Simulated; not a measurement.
Yb3+, configuration [Xe] 4f13.

All-electron calculation, scalar-relativistic Kohn-Sham, SCAN, spin-polarised, spherical densities, finite nucleus; open shells are filled with parallel spins first (spin-orbit coupling, left out, can overturn this in heavy ions); meta-GGA in the generalised Kohn-Sham scheme; Fermi nuclear charge, rms radius 5.3108 fm. Program: a radial shooting solver on a logarithmic mesh with Libxc functionals.

Energy parts (eV):
| part | energy |
|---|---|
| total | -382553.74 |
| kinetic | 416823.98 |
| electron-nucleus | -939398.08 |
| Hartree | 147991.87 |
| exchange-correlation | -7971.51 |

Orbitals (lengths in bohr, moments of r in powers of bohr):
| orbital | occ. | eigenvalue (eV) | <r^2> | <r^4> |
|---|---|---|---|---|
| 1s down | 1 | -61344.14 | 0.0005301 | 7.565e-07 |
| 1s up | 1 | -61344.14 | 0.0005301 | 7.565e-07 |
| 2s up | 1 | -10445.99 | 0.008204 | 0.0001161 |
| 2s down | 1 | -10445.97 | 0.008204 | 0.0001161 |
| 2p up | 3 | -9206.675 | 0.006715 | 0.00008929 |
| 2p down | 3 | -9206.655 | 0.006715 | 0.00008928 |
| 3s up | 1 | -2392.278 | 0.05356 | 0.004327 |
| 3s down | 1 | -2391.722 | 0.05354 | 0.004324 |
| 3p up | 3 | -2016.177 | 0.05415 | 0.004608 |
| 3p down | 3 | -2015.597 | 0.05413 | 0.004605 |
| 3d up | 5 | -1557.900 | 0.04517 | 0.003611 |
| 3d down | 5 | -1557.428 | 0.04515 | 0.003607 |
| 4s up | 1 | -503.4452 | 0.2680 | 0.1044 |
| 4s down | 1 | -502.2458 | 0.2682 | 0.1045 |
| 4p up | 3 | -379.2940 | 0.3043 | 0.1385 |
| 4p down | 3 | -378.1221 | 0.3046 | 0.1389 |
| 4d up | 5 | -215.4250 | 0.3620 | 0.2137 |
| 4d down | 5 | -214.2718 | 0.3627 | 0.2148 |
| 5s up | 1 | -86.9054 | 1.577 | 3.684 |
| 5s down | 1 | -86.7261 | 1.585 | 3.721 |
| 5p up | 3 | -57.7175 | 2.175 | 7.240 |
| 5p down | 3 | -57.5750 | 2.183 | 7.288 |
| 4f up | 7 | -36.6067 | 0.6909 | 1.294 |
| 4f down | 6 | -35.5351 | 0.7039 | 1.362 |

The highest occupied level is 4f down at -35.535 eV. Spin moment in Bohr magnetons: 1. The spin density at the nucleus is 0.193 e/bohr^3 (1s 0.005, 2s -0.463, 3s -5.450, 4s 2.416, 5s 3.685).

Empty levels of this run are not shown, since the potential may be unsettled where no density lies.

The calculation behind this needed 0.26 s of wall time on one thread (processor not recorded).
